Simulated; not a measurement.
All-electron atom: Fl in [Rn] 5f14 6d9 7s2 7p3 (a chosen configuration; the ground configuration is not known).

All-electron calculation, non-relativistic Kohn-Sham, PBEsol, spin-polarised, spherical densities, point nucleus; open shells are filled with parallel spins first (spin-orbit coupling, left out, can overturn this in heavy ions); relativity is left out, which matters for an element this heavy. Program: a radial shooting solver on a logarithmic mesh with Libxc functionals.

Energy parts (eV):
| part | energy |
|---|---|
| total | -1161641.52 |
| kinetic | 1161440.08 |
| electron-nucleus | -2751406.51 |
| Hartree | 444934.13 |
| exchange-correlation | -16609.22 |

Orbitals (lengths in bohr, moments of r in powers of bohr; <r^-3> diverges for s and p1/2; r(90%) holds 90 % of the orbital's charge):
orbital  occ.  eigenvalue (eV)  <r^-3>   <1/r>  r(90%)       <r^4>
1s up       1        -156771.0       -   113.4  0.0235   1.381e-07
1s down     1        -156771.0       -   113.4  0.0235   1.381e-07
2s up       1        -28418.07       -   27.14  0.0841  0.00002088
2s down     1        -28418.00       -   27.14  0.0841  0.00002088
2p up       3        -27688.06   54900   27.20  0.0745  0.00001279
2p down     3        -27687.99   54900   27.20  0.0745  0.00001279
3s up       1        -7713.162       -   10.89   0.196   0.0006288
3s down     1        -7713.122       -   10.89   0.196   0.0006288
3p up       3        -7338.461   13000   10.87   0.189   0.0005340
3p down     3        -7338.421   13000   10.87   0.189   0.0005340
3d up       5        -6637.073    2419   10.85   0.168   0.0003263
3d down     5        -6637.021    2419   10.85   0.168   0.0003263
4s up       1        -2207.111       -   5.142   0.393     0.01046
4s down     1        -2207.054       -   5.142   0.393     0.01045
4p up       3        -2021.281    3714   5.079   0.392     0.01030
4p down     3        -2021.220    3714   5.079   0.392     0.01030
4d up       5        -1671.371   652.6   4.959   0.388    0.009636
4d down     5        -1671.303   652.6   4.959   0.388    0.009636
4f up       7        -1177.498   186.6   4.788   0.367    0.007601
4f down     7        -1177.434   186.6   4.788   0.367    0.007601
5s up       1        -557.7312       -   2.557   0.755      0.1445
5s down     1        -557.6143       -   2.556   0.754      0.1445
5p up       3        -475.4370    1065   2.477   0.776      0.1607
5p down     3        -475.3169    1065   2.477   0.776      0.1606
5d up       5        -325.2377   168.8   2.308   0.828      0.2055
5d down     5        -325.1042   168.8   2.308   0.828      0.2053
5f up       7        -131.1265   37.61   1.993   0.962      0.3708
5f down     7        -130.9418   37.65   1.994   0.961      0.3693
6s up       1        -100.9767       -   1.184    1.55       2.590
6s down     1        -100.3303       -   1.185    1.55       2.577
6p up       3         -72.5912   222.3   1.095    1.68       3.558
6p down     3         -71.8971   223.1   1.096    1.68       3.530
6d up       5         -26.9410   25.00  0.8810    2.14       9.292
6d down     4         -26.0851   25.28  0.8855    2.12       8.972
7s up       1         -10.6010       -  0.4508    3.99       110.0
7s down     1          -8.9072       -  0.4549    4.00       112.0
7p up       3          -5.0741   20.58  0.3680    4.95       262.3
7p down     0          -3.3643   20.07  0.3612    5.19       320.9

The highest occupied level is 7p up at -5.074 eV. Spin moment in Bohr magnetons: 4. The density falls to 0.001 e/bohr^3 at r = 5.11 bohr.

The run behind this took 0.16 s of wall time on one thread (processor not recorded).
